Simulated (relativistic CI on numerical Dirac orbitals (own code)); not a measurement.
## Fm³⁺: 5f valence photoemission

Computed with this model: Dirac-Coulomb-Breit CI, separate exchange-only KLI orbitals for each configuration, model QED, valence Slater integrals scaled by 0.7, multiplet model of photoemission in the sudden approximation; configurations [Rn] 5f11 → [Rn] 5f10; 300 K; Lorentzian 0.2 eV and Gaussian 0.3 eV FWHM. Energies are those of the free ion, without screening or charge transfer. The energies are binding energies and can lie tens of eV above those of solids. S is read from ⟨S²⟩ = S(S + 1).

Field parameters in Wybourne normalisation; cubic f-shell fields have B⁴₄ = √(5/14) B⁴₀ and B⁶₄ = −√(7/2) B⁶₀. The field is a parameter set, without covalency.

Computed curve for Oh, B40 = -6820, B60 = 1710 cm⁻¹, scaled to 100 at the maximum (points under 2 are left out and the grid is thinned):

```tsv
Energy (eV)	Intensity
36.8	2.3
36.9	2.7
37.1	4.3
37.2	5.8
37.3	8.5
37.4	14.0
37.6	48.4
37.7	78.9
37.8	100.0
38.0	67.0
38.1	38.8
38.2	21.2
38.3	13.0
38.5	8.5
38.6	9.1
38.7	11.9
38.9	27.9
39.0	36.1
39.1	38.7
39.2	38.9
39.4	53.7
39.5	59.4
39.6	55.0
39.8	35.5
39.9	33.5
40.0	35.8
40.1	40.2
40.3	57.7
40.4	62.4
40.5	60.3
40.7	53.4
40.8	54.4
40.9	59.5
41.1	71.4
41.2	70.1
41.3	61.5
41.4	50.7
41.6	49.6
41.7	52.4
41.8	45.9
42.0	21.2
42.1	14.1
42.2	10.6
42.3	8.9
42.5	7.7
42.6	6.9
42.7	5.9
42.9	4.3
43.0	4.1
43.1	4.1
43.2	3.8
43.4	2.8
43.5	2.5
43.6	2.2
43.8	2.2
43.9	2.4
44.0	2.5
44.1	2.6
44.3	2.6
44.4	2.4
```

The ground state has S = 1.41, and the centroid lies at 39.97 eV.
